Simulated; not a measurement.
Reactions of H₇NSiSn, SMILES `N[SiH2][SnH3]`.

Program: an electronic-structure code. Geometries: PBE0-D4/def2-TZVP. ΔE: electronic, gas phase. CCSD(T)/CBS is the MP2 limit (def2-TZVPP, def2-QZVPP) plus CCSD(T) − MP2 in def2-TZVPP, frozen cores. This one scheme is used for every species. DFT in def2-TZVPP. def2 core potentials past Kr. For Ge, Sn outer-core shells are correlated without core-valence functions, which leaves a few kJ/mol of doubt a bond. Scalar relativity is left out up to krypton. One conformer a species, not always the lowest.

```
                                                                  reaction  CCSD(T)/CBS(def2) (kJ/mol)
`N[SiH2][SnH3]` + `[NH2][GeH2][NH2]` → `N[SiH2][NH][GeH2][NH2]` + `[SnH4]`                         -54
            `N[SiH2][SnH3]` + `C[SiH2]N` → `C[SiH2][NH][SnH3]` + `N[SiH3]`                           ?
                         `N[SiH2][SnH3]` + `NCN` → `NCN[SiH2]N` + `[SnH4]`                         -40
                         `N[SiH2][SnH3]` + ethane → `CC[SiH2][SnH3]` + NH₃                          43
```

Question: Fill in the missing values. (An estimate is asked.)

Answer: the program gave: `N[SiH2][SnH3]` + `C[SiH2]N` → `C[SiH2][NH][SnH3]` + `N[SiH3]`: +14.0 kJ/mol.

Largest T1 diagnostic: 0.013, for `[SnH4]`.

Wall times of runs on species here: PBE0-D4/def2-TZVP vibrational analysis (8 runs), 7.5 s to 3.2 min each. They ran on 2 to 4 threads of various AMD EPYC and Arm Neoverse processors (where recorded). Some shared hosts; development build.
